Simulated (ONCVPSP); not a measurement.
Logarithmic derivatives: strontium (Sr), ONCV

```
Element                 : Sr
Generator               : ONCVPSP 4.0.1
Type                    : optimised norm-conserving Vanderbilt (ONCV)
Functional              : LDA (Perdew-Wang 92)
Relativity              : non-relativistic
Frozen core             : [Kr]
Valence charge          : 2
Reference configuration : 5s2
Partial waves           : 5s: rc 3.65 bohr, ncon 4, nbas 7, qcut 1.7 1/bohr, 2 projectors, debl 2.2 Ha; p scattering state at 0.33 Ha: rc 2.90 bohr, ncon 4, nbas 7, qcut 2.9 1/bohr, 2 projectors, debl 3 Ha; d scattering state at 0.15 Ha: rc 3.05 bohr, ncon 4, nbas 7, qcut 2.7 1/bohr, 2 projectors, debl 3.1 Ha
Local potential         : polynomial inside 2.05 bohr (lpopt 5, dvloc0 2 Ha)
Core correction         : none
```

In the d channel the program set the typed energies aside and used -0.062, 3.038 Ha.

The phase is arctan(r·R′/R) of the radial function R(r), unwrapped; energies in Ha, scanned from -2 to 5 Ha. A pole is an energy at which the radial function vanishes at the test radius. The pseudo phase is shifted by a multiple of π to meet the all-electron one at the reference energy, and phase errors are pseudo minus all-electron; the curves can meet again beyond the range given. Levels narrower than the energy grid can be missing from the lists of poles. n/a: not evaluated, since a narrow level or a reset projector energy made the automatic matching unsafe.

```tsv
channel	radius (bohr)	reference energy (Ha)	poles, all-electron	poles, pseudo	unbroken range about the reference energy with phases within 0.05 rad	phase error 1 Ha above the reference energy (rad)
s	3.71	-0.13	0.44, 2.66	0.41, 1.62, 2.71, 4.79	n/a	n/a
p	2.94	0.33	-0.77, 1.78	1.49, 3.51	0.1 to 1.2	-0.051
d	3.10	-0.06	0.24, 2.36	0.84, 3.38	-0.1 to 0.1	+1.259
```

Note: ghosts flagged at negative energy: d at -172.7 eV; GHOST(+) flagged for s at 43.3 eV, d at 91.6 eV, p at 95.6 eV, d at 244.0 eV, d at 435.6 eV. A true bound ghost makes a file unfit for plane-wave use.

Phases in the p channel:

```
E (Ha)  all-electron   pseudo
 -1.98         1.333   -1.770
 -1.62         1.284   -1.793
 -1.26         1.164   -1.825
 -0.90        -0.899   -1.874
 -0.54        -1.802   -1.960
 -0.18        -2.062   -2.153
  0.18        -2.822   -2.848
  0.54        -4.109   -4.131
  0.90        -4.473   -4.517
  1.26        -4.608   -4.658
  1.62        -4.685   -4.740
  1.98        -4.745   -4.807
  2.34        -4.807   -4.879
  2.70        -4.899   -4.983
  3.06        -5.119   -5.205
  3.42        -6.366   -6.596
  3.78        -7.470   -9.864
  4.14        -7.666  -10.557
  4.50        -7.744  -10.745
  4.86        -7.788  -10.833
```

Cost: the ONCVPSP run behind this took 4.2 s (wall time) on one thread (processor not recorded).
